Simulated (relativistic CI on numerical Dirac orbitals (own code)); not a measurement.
# Slater and spin-orbit integrals, Db⁴⁸⁺

Calculated at this level of theory: Dirac-Coulomb-Breit CI, separate exchange-only KLI orbitals for each configuration, model QED, unscaled Slater integrals (own radial code, finite nucleus).

Slater integrals F^k, G^k are unscaled and averaged over j, outside the closed core [Ar] 3d10; ζ comes from projecting the Hamiltonian with its Breit term on Σ l·s of the shell.

- 4s2 4p6 4d10 4f11: F^2(4f,4f) = 404240, F^4(4f,4f) = 264410, F^6(4f,4f) = 193660, ζ(4f) = 62389 cm⁻¹; <r>(4f) = 0.2615, <r^2>(4f) = 0.07798 (bohr units).
- 4s2 4p6 4d9 4f12: ζ(4d) = 302410, F^2(4f,4f) = 403720, F^4(4f,4f) = 264040, F^6(4f,4f) = 193380, F^2(4d,4f) = 359240, F^4(4d,4f) = 233080, G^1(4d,4f) = 367070, G^3(4d,4f) = 252960, G^5(4d,4f) = 185770, ζ(4f) = 62031 cm⁻¹; <r>(4d) = 0.2794, <r^2>(4d) = 0.08952, <r>(4f) = 0.2618, <r^2>(4f) = 0.07815 (bohr units).
- 4s2 4p6 4d10 4f10 5s: F^2(4f,4f) = 406620, F^4(4f,4f) = 266060, F^6(4f,4f) = 194900, ζ(4f) = 63223, G^3(4f,5s) = 57222 cm⁻¹; <r>(4f) = 0.2602, <r^2>(4f) = 0.07719, <r>(5s) = 0.4579, <r^2>(5s) = 0.2343 (bohr units).

Averages of the first 10 configurations, taken without configuration mixing, which lowers the lowest level and can move excited configurations by several eV; other configurations of the list can lie among them:

```tsv
Configuration	Parity	States	Average energy above the lowest level (eV)
4s2 4p6 4d10 4f11	odd	364	45.8
4s2 4p6 4d9 4f12	even	910	528.1
4s2 4p6 4d10 4f10 5s	even	2002	453.6
4s2 4p6 4d8 4f13	odd	630	1014.2
4s2 4p6 4d10 4f9 5s2	odd	2002	878.0
4s2 4p5 4d10 4f12	odd	546	1098.0
4s2 4p6 4d10 4f10 5p	odd	6006	683.7
4s2 4p6 4d10 4f10 5d	even	10010	920.4
4s2 4p4 4d10 4f13	odd	210	2151.4
4s 4p6 4d10 4f12	even	182	1670.4
```

Run time: the calculation behind this took 1.9 s of wall time on one thread (processor not recorded).
